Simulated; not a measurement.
Reactions of `C=NBC[SiH3]`.

Calculated with an electronic-structure code (gas phase, PBE0-D4/def2-TZVP geometries, no zero-point term in ΔE). CCSD(T)/CBS is the MP2 limit (def2-TZVPP, def2-QZVPP) plus CCSD(T) − MP2 in def2-TZVPP, frozen cores. This one scheme is used for every species. Functionals use def2-TZVPP. Elements past krypton have def2 core potentials. For Ga, Sn outer-core shells are correlated without core-valence functions, which leaves a few kJ/mol of doubt a bond. Scalar relativity is left out up to krypton. One conformer a species, not always the lowest.

```
                                                           reaction  CCSD(T)/CBS(def2) (eV)
                      `C=NBC[SiH3]` + `FCS` → `FCSC[SiH3]` + `BN=C`                    0.56
                      `C=NBC[SiH3]` + `NBO` → `OBN[SiH3]` + `C=NBC`                       ?
`C=NBC[SiH3]` + `[CH3][AlH][Cl]` → `[SiH3][CH2][AlH][Cl]` + `C=NBC`                   -0.04
`C=NBC[SiH3]` + `[SiH3]S[SiH2]S` → `[SiH3]S[SiH2]S[SiH3]` + `C=NBC`                   -0.67
              `C=NBC[SiH3]` + `OC1=CS1` → `[SiH3]OC1=CS1` + `C=NBC`                   -0.90
                `C=NBC[SiH3]` + `BB1CC1` → `[SiH3]BB1CC1` + `C=NBC`                       ?
         `C=NBC[SiH3]` + `[SH][GaH2]` → `[SiH3]C[S][GaH2]` + `BN=C`                    0.69
 `C=NBC[SiH3]` + `[OH][SnH2][OH]` → `[OH][SnH2][O][SiH3]` + `C=NBC`                   -1.02
```

(1) Fill in the missing values. (Estimate.)

Largest T1 diagnostic: 0.016, for `BN=C`.

Answers

(1) The calculation gave: `C=NBC[SiH3]` + `NBO` → `OBN[SiH3]` + `C=NBC`: -0.41 eV; `C=NBC[SiH3]` + `BB1CC1` → `[SiH3]BB1CC1` + `C=NBC`: +0.06 eV.

Wall-clock times of runs on species here (5 to 13 atoms): PBE0-D4/def2-TZVPP single point (19 runs), 1.1 to 8.5 s each on 2 to 4 threads, plus one NVIDIA H100 GPU for one of the runs; PBE0-D4/def2-TZVP vibrational analysis (13 runs), 30 s to 5.2 min each on 2 to 4 threads. They ran on various AMD EPYC, Arm Neoverse and Intel Xeon processors (where recorded). Some hosts and some GPUs were shared with other jobs. The program was a development build.
